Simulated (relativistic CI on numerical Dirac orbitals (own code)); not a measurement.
## Ac64+: q coefficients and field-shift factors

Computed by Dirac-Coulomb-Breit CI, separate exchange-only KLI orbitals for each configuration, derivatives by finite differences, unscaled Slater integrals, QED left out (own radial code, finite nucleus).

CI space (outside the closed core [Ne]): 3s2.3p6.3d7, 3s2.3p5.3d8, 3s2.3p4.3d9, 3s.3p6.3d8, 3p6.3d9, 3s.3p5.3d9, 3s2.3p6.3d6.4s, 3s2.3p6.3d6.4p. Levels of other configurations are missing.

With x = (α/α₀)² − 1 an excitation energy changes as ω = ω₀ + qx; K = 2q/ω₀ is the relative enhancement. Terms are leading LS components, so labels can repeat. The field-shift factor is F = δν/δ⟨r²⟩ for the transition from the lowest level.

Lowest level 3s2.3p6.3d7 4F_9/2.

```tsv
Level	ω₀ (cm⁻¹)	q (cm⁻¹)	K	F (GHz/fm²)
3s2.3p6.3d7 2P_3/2	136301	19060	0.28	-0.324
3s2.3p6.3d7 2D_5/2	218053	31890	0.293	3.07
3s2.3p6.3d7 4F_7/2	1307134	1.384e+06	2.12	81.3
3s2.3p6.3d7 4F_9/2	1368527	1.365e+06	1.99	81.4
3s2.3p6.3d7 4P_3/2	1413807	1.397e+06	1.98	82.4
3s2.3p6.3d7 4P_5/2	1439266	1.398e+06	1.94	82.7
3s2.3p6.3d7 2P_1/2	1446259	1.391e+06	1.92	80.3
3s2.3p6.3d7 2H_11/2	1453027	1.356e+06	1.87	82.8
3s2.3p6.3d7 2F_7/2	1537317	1.384e+06	1.8	83
3s2.3p6.3d7 2F_5/2	1576671	1.379e+06	1.75	83.2
3s2.3p6.3d7 2D_3/2	1774307	1.402e+06	1.58	86.8
3s2.3p6.3d7 4F_5/2	2683027	2.762e+06	2.06	162
3s2.3p6.3d7 4P_3/2	2731055	2.773e+06	2.03	162
3s2.3p6.3d7 2H_9/2	2769105	2.741e+06	1.98	164
3s2.3p6.3d7 4P_1/2	2787510	2.769e+06	1.99	161
3s2.3p6.3d7 2G_7/2	2796302	2.74e+06	1.96	162
3s2.3p6.3d7 2D_5/2	3062451	2.771e+06	1.81	166
3s2.3p6.3d7 2D_3/2	4126436	4.147e+06	2.01	243
3s2.3p5.3d8 4G°_11/2	4872548	1.64e+06	0.673	172
3s2.3p5.3d8 2D°_5/2	4997714	1.653e+06	0.662	166
3s2.3p5.3d8 2F°_7/2	5010588	1.654e+06	0.66	165
3s2.3p5.3d8 4F°_9/2	5072838	1.645e+06	0.649	172
3s2.3p5.3d8 2P°_1/2	5203450	1.671e+06	0.642	175
```

At this charge energies of transitions that change n are usually good to better than 1 %, and those within a shell (Δn = 0) to a few per cent.
